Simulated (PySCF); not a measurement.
Molecule: [BF3(PMe3)], C$_{3}$H$_{9}$BF$_{3}$P.

Molfile (atoms numbered from 1):
```
C3H9BF3P
     RDKit          3D

 17 16  0  0  0  0  0  0  0  0999 V2000
   -1.8258   -0.2461   -0.5134 C   0  0  0  0  0  0  0  0  0  0  0  0
   -0.3412    0.0217    0.4959 P   0  0  0  0  0  0  0  0  0  0  0  0
    0.2269    1.7092    0.1421 C   0  0  0  0  0  0  0  0  0  0  0  0
   -0.8824    0.0084    2.2284 C   0  0  0  0  0  0  0  0  0  0  0  0
    1.1148   -1.3723    0.0765 B   0  0  0  0  0  0  0  0  0  0  0  0
    1.3150   -1.2255   -1.2756 F   0  0  0  0  0  0  0  0  0  0  0  0
    2.1939   -1.0036    0.8408 F   0  0  0  0  0  0  0  0  0  0  0  0
    0.5639   -2.5787    0.4296 F   0  0  0  0  0  0  0  0  0  0  0  0
   -2.6050    0.5052   -0.3186 H   0  0  0  0  0  0  0  0  0  0  0  0
   -2.2160   -1.2518   -0.3005 H   0  0  0  0  0  0  0  0  0  0  0  0
   -1.5318   -0.2138   -1.5724 H   0  0  0  0  0  0  0  0  0  0  0  0
    1.1171    1.9106    0.7555 H   0  0  0  0  0  0  0  0  0  0  0  0
   -0.5467    2.4631    0.3484 H   0  0  0  0  0  0  0  0  0  0  0  0
    0.5246    1.7595   -0.9152 H   0  0  0  0  0  0  0  0  0  0  0  0
   -0.0105    0.2064    2.8685 H   0  0  0  0  0  0  0  0  0  0  0  0
   -1.2595   -0.9964    2.4680 H   0  0  0  0  0  0  0  0  0  0  0  0
   -1.6646    0.7561    2.4251 H   0  0  0  0  0  0  0  0  0  0  0  0
  1  2  1  0
  2  3  1  0
  2  4  1  0
  2  5  1  0
  5  6  1  0
  5  7  1  0
  5  8  1  0
  1  9  1  0
  1 10  1  0
  1 11  1  0
  3 12  1  0
  3 13  1  0
  3 14  1  0
  4 15  1  0
  4 16  1  0
  4 17  1  0
M  CHG  2   2   1   5  -1
M  END
```

Geometry PBE0-D3(BJ)/def2-SVP throughout; GIAO in PySCF 2.14.0 with density-fitted response routines, gas phase, one conformer, non-relativistic; equivalent atoms averaged; functional PBE0.

(1) How do the shifts δ (against TMS, H3PO4, BF3·OEt2, CFCl3 at the same level) depend on the basis set? (ppm; last column core-seconds on 1 thread of an Arm Neoverse V2, shared host)

(2) Which nucleus moves most, in ppm?

(3) Taking the largest basis, def2-TZVP (308 functions), as the yardstick, rank the others by their worst heavy-atom deviation.

Results:

(1) 
| basis set | functions | C1/C3/C4 | P2 | B5 | F6/F7/F8 | H9/H10/H11/H12/H13/H14/H15/H16/H17 | core-s |
| --- | --- | --- | --- | --- | --- | --- | --- |
| pcSseg-0 | 94 | 7.9 | -171.0 | 3.7 | -145.6 | 1.06 | 9.4 |
| cc-pVDZ | 161 | 7.9 | -46.1 | -0.2 | -131.5 | 0.98 | 19 |
| def2-SVP | 161 | 7.4 | -55.7 | 0.3 | -120.2 | 0.96 | 17 |
| aug-cc-pVDZ | 269 | 9.7 | -65.1 | -0.6 | -139.3 | 1.19 | 44 |
| def2-TZVP | 308 | 8.4 | -53.9 | -0.8 | -142.0 | 1.14 | 54 |

(2) P2 (phosphorus bonded to 3 C, B): from -171.0 ppm with pcSseg-0 to -46.1 ppm with cc-pVDZ. The smallest spread is 0.22 ppm, at H9/H10/H11/H12/H13/H14/H15/H16/H17. Proton shifts span only some 12 ppm, so a few tenths of a ppm matter as much there as several ppm in carbon.

(3) cc-pVDZ 10.5 ppm (161 functions), aug-cc-pVDZ 11.2 ppm (269 functions), def2-SVP 21.8 ppm (161 functions), pcSseg-0 117.0 ppm (94 functions).

A small basis that lands close on one nucleus may do so by chance; judge by the trend and by all nuclei.
